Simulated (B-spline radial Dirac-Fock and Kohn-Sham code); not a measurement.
These are calculated numbers from a radial finite-basis atomic code; the model is relativistic Hartree-Fock (Dirac-Fock) wave functions, averaged over the configuration.

Q: This computed X-ray form factor belongs to an atom or ion in its tabulated ground configuration. Which?

| sin θ/λ (Å⁻¹) | f₀ |
| --- | --- |
| 0.08 | 26.986 |
| 0.13 | 26.962 |
| 0.2 | 26.911 |
| 0.3 | 26.800 |
| 0.38 | 26.680 |
| 0.58 | 26.263 |
| 2.13 | 19.042 |
| 3.29 | 12.829 |
| 6.32 | 5.748 |

A: Lr⁷⁶⁺, with 27 electrons in [Ar] 3d9. f₀ tends to the number of electrons as s goes to zero, which the first rows give only roughly, and the rate of fall reflects the nuclear charge, 103.
